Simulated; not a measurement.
Reactions of C3H9NSi, SMILES `CC=NC[SiH3]`.

Program: an electronic-structure code. Geometries: PBE0-D4/def2-TZVP. ΔE: electronic, gas phase. CCSD(T)/CBS adds triple-zeta CCSD(T) − MP2 to the extrapolated MP2 energy (def2 sets, frozen cores). This one scheme is used for every species. Double bonds are as drawn, so ΔE can hold a change between cis and trans. DFT in def2-TZVPP. B3LYP here is the variant with VWN-RPA as its local correlation; programs differ in this. Triplets are unrestricted, without spin–orbit coupling. Each species was taken in one conformer, which may not be the lowest.

| reaction | PBE0-D4 (kJ/mol) | ωB97X-V (kJ/mol) | B3LYP-D4 (kJ/mol) | CCSD(T)/CBS(def2) (kJ/mol) |
| --- | --- | --- | --- | --- |
| `C/C=N/C[SiH3]` → `C/C=N/C` + `[SiH2]` | 238 | 236 | 223 | 227 |
| `C/C=N/C[SiH3]` → `C/C=N\[SiH2]C` | -96 | -97 | -99 | -100 |
| `C/C=N/C[SiH3]` → `CCC(=N)[SiH3]` | -3 | -5 | -2 | -8 |
| `C/C=N/C[SiH3]` → `C=NC[SiH3]` + `[CH2]` (triplet) | 460 | 471 | 453 | 459 |
| `C/C=N/C[SiH3]` + `O[SiH2]S` → `O[SiH2]SC[SiH3]` + `CC=N` | 3 | 4 | 5 | 0 |

Largest T1 diagnostic: 0.014, for `[SiH2]`.

Wall times of runs on species here (3 to 14 atoms): PBE0-D4/def2-TZVPP single point (10 runs), 0.25 to 6 s each; CCSD(T)/def2-TZVPP single point (10 runs), 0.35 s to 7.4 min each. They ran on 2 to 4 threads of various AMD EPYC and Arm Neoverse processors (where recorded). Some hosts were shared with other jobs. The program was a development build.
